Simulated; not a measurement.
Coupled-cluster diagnostics for Ti3Si3.

Geometry of the singlet (PBE-D4/def2-SVP):

Cartesian coordinates in Å:
```
Ti -0.347 -0.472 -1.777
Ti -0.169 -1.252 0.922
Ti -0.090 1.471 -0.383
Si -2.041 -0.088 -0.064
Si 1.661 -0.369 -0.400
Si 0.986 0.710 1.702
```

Correlated methods freeze 30 core orbitals; core or outer-core shells of Ti are correlated, in sets that lack core-valence functions. In CCSD on the charge 0 triplet the largest single amplitude is 0.36, so its Hartree–Fock determinant may place the open shell otherwise than the density functionals do. The geometry of the singlet was relaxed on an unsound state (restricted singlet, unstable towards broken spin symmetry at other levels and untested here). The structure comes from a short search, and lower isomers may exist.

Geometry of the charge 0 triplet (PBE-D4/def2-SVP):

```
atom   x (Å)   y (Å)   z (Å)
 Ti1  -0.791  -1.007  -1.354
 Ti2  -0.890  -0.411   1.130
 Ti3   0.888   0.855  -0.848
 Si4  -1.524   1.204  -0.602
 Si5   1.134  -1.397   0.124
 Si6   1.182   0.757   1.549
```

Geometry of the charge 0 quintet (PBE-D4/def2-SVP):

Cartesian coordinates in Å:
```
Ti 0.770 -0.457 1.553
Ti -0.399 -1.638 -0.385
Ti 0.328 1.682 0.231
Si 1.649 -0.217 -0.776
Si -1.567 0.170 0.934
Si -0.781 0.460 -1.558
```

(1) Estimate the CCSD(T) correlation energy, the shares of MP2 and (T), T1 and the reference's ⟨S²⟩ for: charge 0, singlet, own geometry in def2-SVP; charge 0, triplet, own geometry in def2-SVP; charge 0, quintet, own geometry in def2-SVP; charge 1, doublet, vertical in def2-SVP; and the rough time on 4 threads of AMD EPYC 7B13 on a shared host.

Answers

(1) 
```csv
state,basis,correlation (eV),MP2 share (%),(T) share (%),T1,⟨S²⟩ (pure),wall time,remarks
"charge 0, singlet, own geometry",def2-SVP,-38.286,87.8,11.6,0.113,0.00 (0.00),2.9 min,"flagged by the program, large T1 (0.113), restricted SCF unstable"
"charge 0, triplet, own geometry",def2-SVP,-32.387,80.7,9.0,0.109,5.24 (2.00),4.5 min,"flagged by the program, large T1 (0.109), spin-contaminated (⟨S²⟩ 5.24)"
"charge 0, quintet, own geometry",def2-SVP,-31.467,82.3,8.4,0.095,7.94 (6.00),3.2 min,"large T1 (0.095), spin-contaminated (⟨S²⟩ 7.94)"
"charge 1, doublet, vertical",def2-SVP,-32.794,76.7,10.2,0.131,4.44 (0.75),2.8 min,"flagged by the program, large T1 (0.131), spin-contaminated (⟨S²⟩ 4.44)"
```
Customary marks for T1 are 0.02 (closed shells), 0.045 (open shells) and about 0.05 (3d metals). T1 exceeds 0.02 in 4 of 4 rows and 0.045 in 4; the higher it lies, the less the single-reference result can be trusted.
